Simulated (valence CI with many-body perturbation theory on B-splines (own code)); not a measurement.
## E1 line list for Og85+

Method: relativistic CI+MBPT: five valence electrons over a frozen Dirac-Fock core [Ar] 3d10, a basis of 11 s, 11 p, 10 d, 8 f, 5 g, 2 h functions for each j, with the one-electron correlation potential Σ1, the two-electron term Σ2, the three-electron term Σ3, Breit, model QED; selected CI, second order for the rest, scaled by the run's own slope (own B-spline code, finite nucleus).

No measured spectrum was set against this ion. As an estimate, large intervals hold to a few tenths of a per cent, small ones and those within an open d or f shell to about a per cent. Among the levels kept, up to 2300 cm⁻¹ of a level comes from second order outside the variational space, and about a tenth of that is noise between levels of different J, which matters for small intervals. The start configuration was taken from a lighter ion of the sequence.

Lines 151 to 200 of 600 in falling wavelength, among levels below 2788.2 eV, chosen from the strongest by gf and those to the six lowest levels. Wavelengths and rates use the calculated energies. Electric multipoles are in the length gauge, E1 and E2 with the static RPA response of the core. Weak lines are less certain than strong ones. Lines between different terms over intervals too small for the method are left out, as are lines whose strength nearly cancels. The highest levels of a list are the least certain.

Levels are named by their leading jj configuration (3d3/2^4 stands for four electrons in 3d with j = 3/2), which in mixed levels can hold well under half, so a name can repeat and another be missing. Letters in brackets count levels of one name in rising energy.

```csv
λ vac (Å),Upper,Lower,A (s⁻¹),S (a.u.) with core polarisation,S without
38.42,(4s^2 4p1/2 4p3/2 4d3/2) J=3/2 [a],(4s^2 4p1/2 4p3/2^2) J=3/2,3.41e+10,3.81e-03,3.95e-03
38.41,(4s 4p1/2^2 4d3/2 4f5/2) J=5/2 [a],(4s 4p1/2^2 4p3/2 4f5/2) J=7/2 [a],3.18e+10,5.33e-03,5.54e-03
38.40,(4s^2 4p1/2 4d3/2 4d5/2) J=7/2 [a],(4s^2 4p1/2 4p3/2 4d5/2) J=9/2,2.38e+10,5.32e-03,5.52e-03
38.38,(4s^2 4p1/2 4p3/2 4d3/2) J=1/2 [a],(4s^2 4p1/2 4p3/2^2) J=3/2,3.71e+10,2.07e-03,2.15e-03
38.38,(4s^2 4p1/2 4d3/2 4f7/2) J=11/2,(4s^2 4p1/2 4p3/2 4f7/2) J=11/2,7.06e+10,2.36e-02,2.45e-02
38.30,(4s^2 4p1/2^2 4d3/2) J=3/2,(4s^2 4p1/2^2 4p3/2) J=3/2,8.92e+10,9.90e-03,1.03e-02
38.28,(4s 4p1/2^2 4p3/2 4f5/2) J=7/2 [a],(4s 4p1/2^2 4p3/2 4d5/2) J=7/2 [b],2.46e+10,5.44e-03,5.64e-03
38.11,(4s 4p1/2^2 4d3/2 4d5/2) J=7/2 [b],(4s 4p1/2^2 4p3/2 4d5/2) J=7/2 [a],7.14e+10,1.56e-02,1.62e-02
38.08,(4s 4p1/2^2 4d3/2^2) J=3/2,(4s 4p1/2^2 4p3/2 4d3/2) J=3/2 [a],7.38e+10,8.04e-03,8.35e-03
38.06,(4s 4p1/2^2 4d3/2 4f5/2) J=5/2 [b],(4s 4p1/2^2 4d3/2 4d5/2) J=3/2 [b],3.52e+10,5.74e-03,5.95e-03
38.02,(4s^2 4p1/2 4d3/2 4d5/2) J=9/2,(4s^2 4p1/2 4p3/2 4d5/2) J=9/2,8.96e+10,2.43e-02,2.52e-02
37.98,(4s 4p1/2^2 4d3/2^2) J=5/2,(4s 4p1/2^2 4p3/2 4d3/2) J=7/2,5.53e+10,8.98e-03,9.32e-03
37.86,(4s^2 4p1/2 4d3/2 4f5/2) J=9/2,(4s^2 4p1/2 4d3/2 4d5/2) J=9/2,7.90e+10,2.12e-02,2.19e-02
37.86,(4s^2 4p1/2 4d3/2 4f5/2) J=7/2 [a],(4s^2 4p1/2 4p3/2 4f5/2) J=7/2 [a],3.07e+10,6.57e-03,6.82e-03
37.75,(4s^2 4p1/2 4d3/2^2) J=5/2,(4s^2 4p1/2 4p3/2 4d3/2) J=3/2 [a],3.92e+10,6.24e-03,6.47e-03
37.53,(4s^2 4p1/2 4d5/2 4f5/2) J=9/2 [a],(4s^2 4p1/2 4d5/2^2) J=9/2,2.93e+10,7.66e-03,7.92e-03
37.50,(4s 4p1/2^2 4d3/2 4d5/2) J=5/2 [b],(4s 4p1/2^2 4p3/2 4d5/2) J=7/2 [a],4.26e+10,6.65e-03,6.90e-03
37.49,(4s^2 4p1/2 4d3/2^2) J=5/2,(4s^2 4p1/2 4p3/2 4d3/2) J=5/2 [a],5.34e+10,8.33e-03,8.65e-03
37.46,(4s 4p1/2^2 4p3/2 4d3/2) J=7/2,(4s 4p1/2^2 4p3/2^2) J=5/2,2.90e+10,6.02e-03,6.26e-03
37.19,(4s 4p1/2^2 4d3/2 4f5/2) J=5/2 [b],(4s 4p1/2^2 4p3/2 4f5/2) J=5/2 [a],4.11e+10,6.27e-03,6.50e-03
37.11,(4s 4p1/2^2 4d3/2 4f5/2) J=7/2 [a],(4s 4p1/2^2 4d3/2 4d5/2) J=7/2 [a],2.79e+10,5.62e-03,5.83e-03
36.85,(4s 4p1/2^2 4d3/2 4d5/2) J=7/2 [a],(4s 4p1/2^2 4p3/2 4d5/2) J=9/2,4.67e+10,9.22e-03,9.58e-03
36.76,(4s 4p1/2^2 4d3/2^2) J=5/2,(4s 4p1/2^2 4p3/2 4d3/2) J=5/2 [a],6.64e+10,9.77e-03,1.01e-02
36.53,(4s 4p1/2^2 4d3/2 4f5/2) J=7/2 [b],(4s 4p1/2^2 4p3/2 4f5/2) J=7/2 [a],3.58e+10,6.89e-03,7.14e-03
36.50,(4s^2 4p1/2 4d3/2 4f7/2) J=7/2 [b],(4s^2 4p1/2 4p3/2 4f7/2) J=5/2 [b],2.61e+10,5.00e-03,5.19e-03
36.42,(4s 4p1/2^2 4d3/2 4f5/2) J=9/2,(4s 4p1/2^2 4d3/2 4d5/2) J=9/2,9.34e+10,2.23e-02,2.31e-02
36.41,(4s^2 4p1/2^2 4f5/2) J=5/2,(4s^2 4p1/2^2 4d5/2) J=5/2,3.15e+10,4.51e-03,4.66e-03
36.29,(4s 4p1/2^2 4d3/2 4d5/2) J=9/2,(4s 4p1/2^2 4p3/2 4d5/2) J=9/2,1.05e+11,2.48e-02,2.57e-02
35.44,(4s^2 4p1/2 4d3/2 4f5/2) J=7/2 [b],(4s^2 4p1/2 4p3/2 4f5/2) J=7/2 [b],5.02e+10,8.83e-03,9.12e-03
34.49,(4s^2 4p1/2 4p3/2 4d3/2) J=5/2 [b],(4s^2 4p1/2 4p3/2^2) J=3/2,1.85e+10,2.25e-03,2.33e-03
34.37,(4s^2 4p1/2 4d3/2 4f7/2) J=9/2 [b],(4s^2 4p1/2 4p3/2 4f7/2) J=7/2 [a],5.46e+10,1.10e-02,1.13e-02
34.20,(4s^2 4p1/2 4p3/2 4f5/2) J=7/2 [b],(4s^2 4p1/2 4p3/2 4d5/2) J=7/2 [a],4.50e+10,7.11e-03,7.34e-03
34.13,(4s^2 4p1/2 4d3/2 4f7/2) J=9/2 [b],(4s^2 4p1/2 4p3/2 4f7/2) J=9/2 [a],4.63e+10,9.08e-03,9.40e-03
34.11,(4s^2 4p1/2 4p3/2 4d3/2) J=3/2 [b],(4s^2 4p1/2 4p3/2^2) J=3/2,6.00e+09,4.70e-04,4.83e-04
33.94,(4s^2 4p1/2 4p3/2 4d3/2) J=1/2 [b],(4s^2 4p1/2 4p3/2^2) J=3/2,7.14e+10,2.75e-03,2.86e-03
32.32,(4s^2 4p1/2 4d3/2 4f7/2) J=11/2,(4s^2 4p1/2 4p3/2 4f5/2) J=9/2,7.10e+10,1.42e-02,1.46e-02
32.14,(4s 4p1/2^2 4p3/2 4f7/2) J=5/2 [a],(4s 4p1/2^2 4p3/2 4d5/2) J=5/2 [b],5.43e+10,5.34e-03,5.51e-03
31.40,(4s^2 4p1/2 4d3/2 4f7/2) J=9/2 [a],(4s^2 4p1/2 4p3/2 4f5/2) J=7/2 [a],6.88e+10,1.05e-02,1.08e-02
31.30,(4s^2 4p1/2 4d3/2 4f7/2) J=7/2 [a],(4s^2 4p1/2 4p3/2 4f5/2) J=5/2 [a],5.92e+10,7.17e-03,7.40e-03
31.11,(4s 4p1/2^2 4p3/2 4f7/2) J=9/2 [a],(4s 4p1/2^2 4p3/2 4d5/2) J=7/2 [b],5.66e+10,8.41e-03,8.66e-03
31.05,(4s^2 4p1/2 4d3/2 4f7/2) J=9/2 [b],(4s^2 4p1/2 4d3/2 4d5/2) J=7/2 [b],2.39e+11,3.53e-02,3.64e-02
30.90,(4s^2 4p1/2 4p3/2 4f7/2) J=7/2 [a],(4s^2 4p1/2 4p3/2 4d5/2) J=5/2 [b],2.52e+11,2.94e-02,3.03e-02
30.80,(4s^2 4p1/2 4p3/2 4f7/2) J=5/2 [a],(4s^2 4p1/2 4p3/2 4d5/2) J=5/2 [b],1.62e+11,1.41e-02,1.45e-02
30.80,(4s^2 4p1/2 4p3/2 4f7/2) J=7/2 [b],(4s^2 4p1/2 4p3/2 4d5/2) J=7/2 [b],1.71e+11,1.98e-02,2.05e-02
30.72,(4s 4p1/2^2 4p3/2 4f7/2) J=7/2 [b],(4s 4p1/2^2 4p3/2 4d5/2) J=5/2 [b],4.90e+11,5.61e-02,5.79e-02
30.68,(4s^2 4p1/2 4p3/2 4f7/2) J=9/2 [b],(4s^2 4p1/2 4p3/2 4d5/2) J=7/2 [b],4.98e+11,7.09e-02,7.32e-02
30.59,(4s 4p1/2^2 4p3/2 4f7/2) J=3/2,(4s 4p1/2^2 4p3/2 4d5/2) J=1/2,5.17e+11,2.92e-02,3.02e-02
30.49,(4s^2 4p1/2 4p3/2 4f7/2) J=7/2 [b],(4s^2 4p1/2 4p3/2 4d5/2) J=5/2 [b],3.00e+11,3.36e-02,3.47e-02
30.40,(4s^2 4p1/2 4d3/2 4f7/2) J=7/2 [b],(4s^2 4p1/2 4d3/2 4d5/2) J=5/2 [b],4.00e+11,4.44e-02,4.58e-02
30.29,(4s^2 4p1/2 4p3/2 4f7/2) J=5/2 [b],(4s^2 4p1/2 4p3/2 4d5/2) J=3/2 [b],5.80e+11,4.77e-02,4.93e-02
```

Time and hardware: a run of the calculation behind this needed 4.3 min of wall time on one thread of Arm Neoverse V1. The host was shared, so the time is rough.
